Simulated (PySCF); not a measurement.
**Spin states and ions at one geometry of Ra(NH2)2**

PySCF 2.14.0, RKS TPSS, Ra CRENBL with ECP78, N def2-SVP, H def2-SVP; non-relativistic Hamiltonian with scalar-relativistic core potentials where named; density fitting; no spin-orbit coupling; singlets restricted, open shells unrestricted. The geometry is relaxed for charge 0, singlet, vacuum:

```xyz
7

Ra   -0.0263    1.3476    0.0009
N     0.0737   -0.1721    1.9974
H     0.1303    0.0312    3.0074
H     0.0842   -1.2033    1.9646
N    -0.0712   -0.1707   -1.9974
H    -0.0593   -1.2018   -1.9646
H    -0.1124    0.0312   -3.0083
```

Energies count from the relaxed state; an electron taken off or put on is at rest in vacuum. Charges and spins are Mulliken's.

**Question.** Order these states by energy, lowest first.
A. charge 0, triplet, vacuum
B. charge 0, singlet, vacuum
C. charge +1, doublet, vacuum
D. charge -1, doublet, vacuum

**Answer.** D (-0.25 eV), B (0.00 eV), A (2.20 eV), C (6.08 eV).

**Question.** How do charge and spin on the first atom follow?

**Answer.** 
```csv
state,spin squared,charge on Ra1 (e),spin on Ra1 (e),dipole about the centre of mass (D)
"charge 0, singlet, vacuum",0.00,0.90,0.00,5.73
"charge 0, triplet, vacuum",2.01,0.44,0.99,2.44
"charge +1, doublet, vacuum",0.76,1.35,-0.01,1.15
"charge -1, doublet, vacuum",0.75,-0.02,0.98,2.30
```

With an electron taken off (doublet) the charges change, summed by element, by Ra +0.46 e, N +0.27 e, H +0.28 e. The vertical ionisation energy is 6.08 eV, against −ε(HOMO) = 3.49 eV of the relaxed state. The level lies 2.6 eV too high, as is usual for semilocal functionals and global hybrids, which keep a self-interaction error.

With an electron put on (doublet) the charges change, summed by element, by Ra -0.91 e, N +0.03 e, H -0.12 e. The vertical electron affinity is 0.25 eV, against −ε(LUMO) = 1.67 eV of the relaxed state. The basis has no diffuse functions, which an added electron needs. The added electron's level lies above zero.

Open shells may have lower solutions than those found. Hard to converge, so the more doubtful: charge 0, triplet, vacuum; charge +1, doublet, vacuum.

No frequency check is given that shows the relaxed geometry to be a minimum.

Time and hardware: 5 timed runs behind this (inputs of 7 atoms) took 2.6 to 92 s of wall time each (median 36 s), on 2 threads of Intel Xeon 6975P-C (Granite Rapids). The hosts were shared, so the times are rough.
